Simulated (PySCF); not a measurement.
**How methods differ on the ionisation energy of Rn⁶³⁺**

Rn⁶³⁺ [Ar] 3d5 (6S) → Rn⁶⁴⁺ [Ar] 3d4 (5D), as a difference of total energies. Calculation: PySCF 2.14, in an uncontracted even-tempered set (17 s from 18 bohr⁻², ratio 2.5; 13 p from 23 bohr⁻², ratio 2.5; 7 d from 23 bohr⁻², ratio 2.5; 4 f from 88 bohr⁻², ratio 2.7; 3 g from 130 bohr⁻², ratio 2.7); scalar relativity by spin-free X2C-1e. Correlated levels: outer shells: [Ne] frozen; virtual orbitals above 40 to 60 times the deepest correlated orbital energy dropped. The calculations carry no spin-orbit coupling.

```tsv
method	ionisation energy (eV)
UHF	7056.9
PBE	7050.5
r2SCAN	7053.6
B3LYP	7052.3
BP86	7050.7
MP2 (outer shells)	7057.1
SCS-MP2 (outer shells)	7056.5
```

Problem. Estimate what PBE0 gives.

Solution. 7052.6 eV, closest to B3LYP among the rows shown.

Problem. Estimate what LDA gives.

Solution. 7050.9 eV, closest to BP86 among the rows shown.

Spin-orbit coupling is strong in these open shells (close to jj coupling). The scalar numbers leave it out and a first-order estimate fails, so it can dominate the gap to the real levels.

Breit and QED terms and the two-electron picture change are absent.

For comparison: 6964 ± 19 eV (theoretical estimate listed by NIST; NIST Atomic Spectra Database, ionization energies).
